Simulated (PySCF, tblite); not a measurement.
Isomers of [C7H12O]+ (charge +1 and doublet state), one GFN2-xTB conformer each. Single-point energies are computed at B3LYP/pcH-1 (PySCF, gas phase, no added dispersion term), electronic only. GFN2-xTB treats the open shell by occupation alone, and not every SCF solution was tested for stability.

```tsv
SMILES	GFN2-xTB relative energy (kcal/mol)
[CH2+][CH]C[C@@H](C)C(C)=O	0.0
C[C+]1[CH][C@@](C)(CO)C1	0.5
[CH2+][CH]C[C@@]1(C)CCO1	4.1
```

Conformers: `[CH2+:1][CH:2][CH2:3][C@@H:4]([CH3:5])[C:6]([CH3:7])=[O:8]` (charge +1 and doublet state) with H–C1–C2–C3 -10° and 169°, C1–C2–C3–C4 122°, C2–C3–C4–C5 72°, C3–C4–C6–C7 137°; `[CH3:1][C+:2]1[CH:3][C@@:4]([CH3:5])([CH2:6][OH:7])[CH2:8]1` (charge +1 and doublet state) with C3–C4–C6–O7 70°, C4–C6–O7–H 103°; `[CH2+:1][CH:2][CH2:3][C@@:4]1([CH3:5])[CH2:6][CH2:7][O:8]1` (charge +1 and doublet state) with H–C1–C2–C3 6° and -172°, C1–C2–C3–C4 -113°, C2–C3–C4–C5 65°.

**Question.** What does B3LYP/pcH-1 give for the same structures?

**Answer.** 
| SMILES | B3LYP/pcH-1 E (Eh) | B3LYP/pcH-1 (kcal/mol) | GFN2-xTB (kcal/mol) | point group |
| --- | --- | --- | --- | --- |
| [CH2+][CH]C[C@@H](C)C(C)=O | -348.88467 | 0.0 | 0.0 | C1 |
| C[C+]1[CH][C@@](C)(CO)C1 | -348.86107 | 14.8 | 0.5 | C1 |
| [CH2+][CH]C[C@@]1(C)CCO1 | -348.85102 | 21.1 | 4.1 | C1 |

Both levels put the same isomer lowest; measured from each level's own lowest isomer, the values differ by up to 17.0 kcal/mol ([CH2+][CH]C[C@@]1(C)CCO1: 4.1 against 21.1). As drawn, the highest has a four-membered ring, which the lowest lacks.

**Question.** What happens when harmonic zero-point energies from GFN2-xTB frequencies are added?

**Answer.** 
```json
{"SMILES": "[CH2+][CH]C[C@@H](C)C(C)=O", "ZPE (kcal/mol)": "105.0", "electronic (kcal/mol)": "0.0", "with ZPE (kcal/mol)": "0.0"}
{"SMILES": "C[C+]1[CH][C@@](C)(CO)C1", "ZPE (kcal/mol)": "105.4", "electronic (kcal/mol)": "14.8", "with ZPE (kcal/mol)": "15.2"}
{"SMILES": "[CH2+][CH]C[C@@]1(C)CCO1", "ZPE (kcal/mol)": "105.9", "electronic (kcal/mol)": "21.1", "with ZPE (kcal/mol)": "22.0"}
```

The zero-point energies span 0.9 kcal/mol. The order is unchanged.

Wall-clock times with 20 atoms in the input: PySCF (3 runs), 1.7 to 2 min each. They ran on one thread of Arm Neoverse V1 or Arm Neoverse V2. The times give a sense of scale. The hosts were shared with other jobs, which can slow a run.
